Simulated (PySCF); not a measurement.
## Bond curve of FrH

Set-up: Fr cc-pVTZ-X2C, H cc-pVTZ-DK; spin-free X2C with a Gaussian nucleus (PySCF 2.14). Energies in eV from Fr + H in their ground configurations at the same level. State: ¹Σ⁺ (singlet), closed shell.

Curves on a restricted Hartree–Fock reference rise too fast on stretching and do not dissociate correctly.

```
R (Å)  RHF-MP2  RHF-CCSD
2.174   -1.188          
2.275   -1.315    -1.516
2.376   -1.384    -1.595
2.452   -1.407    -1.624
2.528   -1.410    -1.633
2.604   -1.397    -1.626
2.705   -1.361    -1.597
2.831   -1.291    -1.536
2.983   -1.185    -1.441
3.185   -1.018
```

**Question.** Put a parabola through the three lowest points of the RHF-MP2 curve and estimate Re, k and ωe (reduced mass 1.003 u; 1 eV/Å² = 0.16022 mdyn/Å; ωe = 1302.8·√(k/μ) cm⁻¹).

**Answer.** Through R = 2.452, 2.528, 2.604 Å the second-order coefficient is 1.39 eV/Å², so Re ≈ 2.504 Å, k ≈ 0.444 mdyn/Å and ωe ≈ 867 cm⁻¹. A polynomial fit of higher order to the unrounded RHF-MP2 energies gives Re = 2.503 Å, k = 0.477 mdyn/Å, ωe = 898 cm⁻¹; anharmonicity and rounding make the difference.

The higher-order fit for each curve: RHF-MP2: Re = 2.503 Å, ωe = 898 cm⁻¹, De = 1.41 eV; RHF-CCSD: Re = 2.530 Å, ωe = 871 cm⁻¹, De = 1.63 eV.

Correlated steps freeze 34 core orbitals. Spin–orbit coupling is left out. Where the molecule has an RHF reference, its open-shell atoms are computed with UHF.
